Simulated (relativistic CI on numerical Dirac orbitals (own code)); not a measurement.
# Crystal-field levels of Sg⁴⁺, 6d2

Calculated by Dirac-Coulomb-Breit CI, KLI orbitals optimised for each configuration, a model potential for QED, one configuration in a parametric crystal field, unscaled Slater integrals (own radial code). With so little scaling, terms lie 10 to 35 % too far apart, which can change the order of excited levels.

Field parameters in Wybourne normalisation: D3d B²₀ = −7Dσ, B⁴₀ = −14Dq − 21Dτ, B⁴₃ = −14√(10/7) Dq. The field is a parameter set, without covalency.

S and J are read from ⟨S²⟩ = S(S + 1) and ⟨J²⟩ = J(J + 1) of each level; they are not fictitious spins.

D3d, 10Dq = 43550, Dσ = -1200, Dτ = -40 cm⁻¹, the lowest 10 levels:

```tsv
E (cm⁻¹)	Degeneracy	Irrep	S	J
0.0	1	A1	0.95	2.60
152	2	E	0.96	2.54
1730	2	E	0.92	2.58
8353	2	E	0.99	3.21
10032	1	A1	0.93	3.31
10046	1	A2	1.00	3.29
14836	2	E	0.23	3.25
18378	1	A1	0.21	3.15
18428	2	E	0.18	3.12
33323	1	A1	0.25	2.96
```

D3d, 10Dq = 43550, Dσ = 1200, Dτ = -40 cm⁻¹, the lowest 16 levels:

```
E (cm⁻¹)  Degeneracy  Irrep     S     J
     0.0           2      E  0.95  2.54
     659           2      E  0.94  2.58
     862           1     A1  0.92  2.59
    7254           1     A2  1.00  3.19
    9006           2      E  0.99  3.27
    9589           1     A1  0.92  3.31
   14353           1     A1  0.25  3.28
   15950           2      E  0.21  3.19
   18517           2      E  0.17  3.12
   32568           1     A1  0.26  2.96
   44995           1     A2  1.00  3.01
   46090           2      E  0.98  2.88
   46102           1     A1  0.97  2.98
   47114           2      E  0.97  3.24
   49400           1     A2  0.97  3.37
   49443           2      E  0.97  3.37
```

D3d, 10Dq = 43550, Dσ = 980, Dτ = -40 cm⁻¹, the lowest 10 levels:

```tsv
E (cm⁻¹)	Degeneracy	Irrep	S	J
0.0	2	E	0.95	2.53
594	2	E	0.94	2.58
824	1	A1	0.93	2.59
7385	1	A2	1.00	3.20
8780	2	E	0.99	3.26
9409	1	A1	0.93	3.31
14705	1	A1	0.23	3.27
16016	2	E	0.20	3.19
18080	2	E	0.17	3.13
32348	1	A1	0.26	2.95
```

D3d, 10Dq = 43550, Dσ = 760, Dτ = -40 cm⁻¹, the lowest 16 levels:

```csv
E (cm⁻¹),Degeneracy,Irrep,S,J
0.0,2,E,0.95,2.53
537,2,E,0.94,2.58
761,1,A1,0.93,2.59
7526,1,A2,1.00,3.21
8568,2,E,0.99,3.26
9258,1,A1,0.93,3.32
15058,1,A1,0.22,3.26
16090,2,E,0.20,3.19
17657,2,E,0.18,3.13
32161,1,A1,0.26,2.95
44930,1,A2,1.00,3.00
46134,1,A1,0.97,2.96
46170,2,E,0.98,2.90
47476,2,E,0.97,3.27
48787,1,A2,0.97,3.35
48891,2,E,0.98,3.36
```

D3d, 10Dq = 43550, Dσ = 550, Dτ = -40 cm⁻¹, the lowest 16 levels:

```tsv
E (cm⁻¹)	Degeneracy	Irrep	S	J
0.0	2	E	0.95	2.52
501	2	E	0.95	2.59
682	1	A1	0.94	2.59
7675	1	A2	1.00	3.22
8386	2	E	1.00	3.26
9146	1	A1	0.93	3.32
15398	1	A1	0.21	3.25
16167	2	E	0.19	3.20
17281	2	E	0.18	3.13
32022	1	A1	0.26	2.95
44900	1	A2	1.00	3.00
46147	1	A1	0.98	2.95
46186	2	E	0.98	2.90
47650	2	E	0.97	3.29
48522	1	A2	0.97	3.34
48668	2	E	0.98	3.36
```

The free-ion ground term has S = 1. Every field shown keeps that spin.

Levels of this model without a field, named by their leading LS term: ³F2 0, ³F3 10761, ³P0 15077, ³F4 18463, ³P2 19428, ³P1 21675, ¹G4 30880, ³P2 33508 cm⁻¹.
